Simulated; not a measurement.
Si3C6F6, a cluster. Total charge 0; singlet. Geometry r2SCAN-D4/def2-SVP; atoms count from 1.

```
atom   x (Å)   y (Å)   z (Å)
  F1  -3.831   0.238  -0.122
 Si2  -2.571  -0.586   0.427
  F3  -3.130  -1.824   1.277
  C4  -1.455   0.460   1.408
  C5  -0.424   1.041   1.747
 Si6   1.306   1.596   1.698
  F7   1.417   3.191   1.599
  F8   2.118   1.130   2.998
  C9   1.914   0.782   0.192
 C10   1.904   0.087  -0.825
Si11   1.265  -1.010  -2.125
 F12   1.361  -0.335  -3.575
 F13   2.064  -2.398  -2.178
 C14  -0.459  -1.243  -1.600
 C15  -1.480  -1.129  -0.921
```

Q: Estimate the Mulliken populations from the PBE0/def2-TZVP orbitals of the program.

A: 
```json
{"atom": "F1", "charge (e)": "-0.28"}
{"atom": "Si2", "charge (e)": "0.86"}
{"atom": "F3", "charge (e)": "-0.28"}
{"atom": "C4", "charge (e)": "-0.15"}
{"atom": "C5", "charge (e)": "-0.15"}
{"atom": "Si6", "charge (e)": "0.86"}
{"atom": "F7", "charge (e)": "-0.28"}
{"atom": "F8", "charge (e)": "-0.28"}
{"atom": "C9", "charge (e)": "-0.15"}
{"atom": "C10", "charge (e)": "-0.15"}
{"atom": "Si11", "charge (e)": "0.86"}
{"atom": "F12", "charge (e)": "-0.28"}
{"atom": "F13", "charge (e)": "-0.28"}
{"atom": "C14", "charge (e)": "-0.15"}
{"atom": "C15", "charge (e)": "-0.15"}
```
Mulliken values depend strongly on the basis.

Q: And the Mayer bond orders between heavy atoms (over 0.3)?

A: F1–Si2 1.16 (1.60 Å); Si2–F3 1.16 (1.60 Å); Si2–C4 1.02 (1.82 Å); Si2–C15 1.02 (1.82 Å); C4–C5 2.53 (1.23 Å); C5–Si6 1.02 (1.82 Å); Si6–F7 1.16 (1.60 Å); Si6–F8 1.16 (1.60 Å); Si6–C9 1.02 (1.82 Å); C9–C10 2.53 (1.23 Å); C10–Si11 1.02 (1.82 Å); Si11–F12 1.16 (1.60 Å); Si11–F13 1.16 (1.60 Å); Si11–C14 1.02 (1.82 Å); C14–C15 2.53 (1.23 Å).
